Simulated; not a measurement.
Molecular dynamics of C₂H₇BSSi

Input:

```yaml
crystal:
  periodic: [false, false, false]
  atoms:
    - { symbol: B, position_ang: [-0.569193, 1.958775, -0.222961] }
    - { symbol: Si, position_ang: [0.05035, 0.143897, -0.245356] }
    - { symbol: C, position_ang: [0.854641, -0.610636, 1.274722] }
    - { symbol: C, position_ang: [-0.89944, -1.085132, -1.222772] }
    - { symbol: S, position_ang: [0.578694, -0.533723, -2.149892] }
    - { symbol: H, position_ang: [-0.42317, 2.627769, 0.785515] }
    - { symbol: H, position_ang: [-1.191793, 2.430016, -1.139395] }
    - { symbol: H, position_ang: [0.120211, -1.021197, 1.950089] }
    - { symbol: H, position_ang: [1.460354, 0.08008, 1.805634] }
    - { symbol: H, position_ang: [1.45626, -1.471958, 0.987626] }
    - { symbol: H, position_ang: [-0.98486, -2.085844, -0.949589] }
    - { symbol: H, position_ang: [-1.836015, -0.686039, -1.600172] }
basis:
  gaussian: { orbitals: STO-3G }
hamiltonian:
  xc: pbe0
  dispersion: d4
md:
  timestep: 0.25
  n_steps: 250
  ensemble: nvt_langevin
  temperature: 700.0
  initial_velocities: maxwell_boltzmann
  seed: 483056
  friction: 0.01
scf:
  lower_state_search: "off"
```

Command:

```bash
$ dft run input.yaml --threads 1 --pin off --max-ram 2048MiB --backend cpu --events-out ev --progress --plain --runs-dir out
```

It goes on from the last frame of an earlier run, with new velocities.

Output, in part (one step line in 9, the closing report, with atoms numbered from 0):

```
md step     0: t =     0.00 fs  T =   641.7 K  F+E_penalty+E_count = -21321.61458209 eV  E_kin = 0.995302 eV  (13 SCF iters)
md step     9: t =     2.25 fs  T =   553.1 K  F+E_penalty+E_count = -21321.44345579 eV  E_kin = 0.857898 eV  (13 SCF iters)
md step    18: t =     4.50 fs  T =   476.2 K  F+E_penalty+E_count = -21321.37564059 eV  E_kin = 0.738579 eV  (13 SCF iters)
md step    27: t =     6.75 fs  T =   346.6 K  F+E_penalty+E_count = -21321.22527446 eV  E_kin = 0.537688 eV  (14 SCF iters)
md step    36: t =     9.00 fs  T =   397.6 K  F+E_penalty+E_count = -21321.35913134 eV  E_kin = 0.616775 eV  (19 SCF iters)
md step    45: t =    11.25 fs  T =   253.3 K  F+E_penalty+E_count = -21321.09174236 eV  E_kin = 0.392961 eV  (13 SCF iters)
md step    54: t =    13.50 fs  T =   358.5 K  F+E_penalty+E_count = -21321.16147330 eV  E_kin = 0.556124 eV  (13 SCF iters)
md step    63: t =    15.75 fs  T =   382.0 K  F+E_penalty+E_count = -21321.23928477 eV  E_kin = 0.592586 eV  (13 SCF iters)
md step    72: t =    18.00 fs  T =   427.9 K  F+E_penalty+E_count = -21321.28544190 eV  E_kin = 0.663763 eV  (14 SCF iters)
md step    81: t =    20.25 fs  T =   556.2 K  F+E_penalty+E_count = -21321.48882919 eV  E_kin = 0.862677 eV  (19 SCF iters)
md step    90: t =    22.50 fs  T =   453.9 K  F+E_penalty+E_count = -21321.31138277 eV  E_kin = 0.703984 eV  (13 SCF iters)
md step    99: t =    24.75 fs  T =   440.2 K  F+E_penalty+E_count = -21321.17209132 eV  E_kin = 0.682778 eV  (13 SCF iters)
md step   108: t =    27.00 fs  T =   513.9 K  F+E_penalty+E_count = -21321.36908898 eV  E_kin = 0.797135 eV  (19 SCF iters)
md step   117: t =    29.25 fs  T =   430.3 K  F+E_penalty+E_count = -21321.18074645 eV  E_kin = 0.667469 eV  (19 SCF iters)
md step   126: t =    31.50 fs  T =   579.8 K  F+E_penalty+E_count = -21321.38698996 eV  E_kin = 0.899326 eV  (19 SCF iters)
md step   135: t =    33.75 fs  T =   432.3 K  F+E_penalty+E_count = -21321.13691581 eV  E_kin = 0.670533 eV  (13 SCF iters)
md step   144: t =    36.00 fs  T =   543.9 K  F+E_penalty+E_count = -21321.33402852 eV  E_kin = 0.843583 eV  (19 SCF iters)
md step   153: t =    38.25 fs  T =   565.8 K  F+E_penalty+E_count = -21321.35727498 eV  E_kin = 0.877554 eV  (19 SCF iters)
md step   162: t =    40.50 fs  T =   538.6 K  F+E_penalty+E_count = -21321.30057981 eV  E_kin = 0.835410 eV  (19 SCF iters)
md step   171: t =    42.75 fs  T =   415.6 K  F+E_penalty+E_count = -21321.27038326 eV  E_kin = 0.644657 eV  (13 SCF iters)
md step   180: t =    45.00 fs  T =   451.5 K  F+E_penalty+E_count = -21321.28824966 eV  E_kin = 0.700372 eV  (15 SCF iters)
md step   189: t =    47.25 fs  T =   405.2 K  F+E_penalty+E_count = -21321.24358876 eV  E_kin = 0.628539 eV  (14 SCF iters)
md step   198: t =    49.50 fs  T =   524.8 K  F+E_penalty+E_count = -21321.49609270 eV  E_kin = 0.814037 eV  (19 SCF iters)
md step   207: t =    51.75 fs  T =   489.8 K  F+E_penalty+E_count = -21321.45478941 eV  E_kin = 0.759716 eV  (14 SCF iters)
md step   216: t =    54.00 fs  T =   499.2 K  F+E_penalty+E_count = -21321.50608925 eV  E_kin = 0.774263 eV  (14 SCF iters)
md step   225: t =    56.25 fs  T =   401.9 K  F+E_penalty+E_count = -21321.39620913 eV  E_kin = 0.623457 eV  (14 SCF iters)
md step   234: t =    58.50 fs  T =   354.3 K  F+E_penalty+E_count = -21321.27544903 eV  E_kin = 0.549615 eV  (13 SCF iters)
md step   243: t =    60.75 fs  T =   419.1 K  F+E_penalty+E_count = -21321.34027145 eV  E_kin = 0.650134 eV  (18 SCF iters)
md step   250: t =    62.50 fs  T =   261.9 K  F+E_penalty+E_count = -21321.09128301 eV  E_kin = 0.406311 eV  (13 SCF iters)
Total energy: -21321.09130174 eV, -783.5356533841 hartree
Atom 0 at    -0.844990     2.091530    -0.099758 Å, force     0.841117    -1.837108    -1.654580 eV/Å
Atom 1 at     0.020736     0.300279    -0.301901 Å, force     0.305053     1.517183     3.739958 eV/Å
Atom 2 at     1.197703    -0.360387     1.116942 Å, force    -1.243259     3.177298    -3.377166 eV/Å
Atom 3 at    -0.862644    -1.038432    -1.199250 Å, force    -1.355194    -1.587906     0.281173 eV/Å
Atom 4 at     0.607043    -0.560626    -2.058959 Å, force     1.839575     0.330678    -2.337301 eV/Å
Atom 5 at    -0.763686     2.850946     0.730385 Å, force     0.310953     0.573191     1.577028 eV/Å
Atom 6 at    -1.414863     2.491736    -1.016891 Å, force    -0.567962     0.055412    -0.615608 eV/Å
Atom 7 at     0.796168    -0.482129     2.053097 Å, force    -1.711480    -0.146274     2.939925 eV/Å
Atom 8 at     2.039566     0.313685     1.194932 Å, force     0.614041    -0.058420    -0.068655 eV/Å
Atom 9 at     1.448086    -1.292497     0.752272 Å, force     1.474983    -2.638940    -0.783604 eV/Å
Atom 10 at    -0.802460    -2.102826    -0.810136 Å, force    -0.787035     1.446351    -0.424931 eV/Å
Atom 11 at    -1.780594    -0.737813    -1.756674 Å, force     0.279207    -0.831465     0.723762 eV/Å
Dipole moment:    -0.078534     0.057231     0.173354 e Å
```

All steps were run. The mean temperature of the second half is 34 % below the set value. A run of 0.062 ps of so small a system gives no equilibrium averages. Limits of this set-up: minimal basis.

The same pairs are bonded in the first frame and the last. Pairs count as bonded within 1.25 times the sum of covalent radii (0.12 Å more for H–H).

Last frame:

```xyz
12
Properties=species:S:1:pos:R:3
B -0.845 2.091 -0.100
Si 0.021 0.300 -0.302
C 1.198 -0.360 1.117
C -0.863 -1.038 -1.199
S 0.607 -0.561 -2.059
H -0.764 2.851 0.730
H -1.415 2.492 -1.017
H 0.796 -0.482 2.053
H 2.040 0.314 1.195
H 1.448 -1.292 0.752
H -0.802 -2.103 -0.810
H -1.781 -0.738 -1.757
```

Time of the run: 3.1 min on 1 thread of AMD EPYC 9R45 96-Core Processor (Zen 5), on a shared host, peak memory 0.12 GiB.
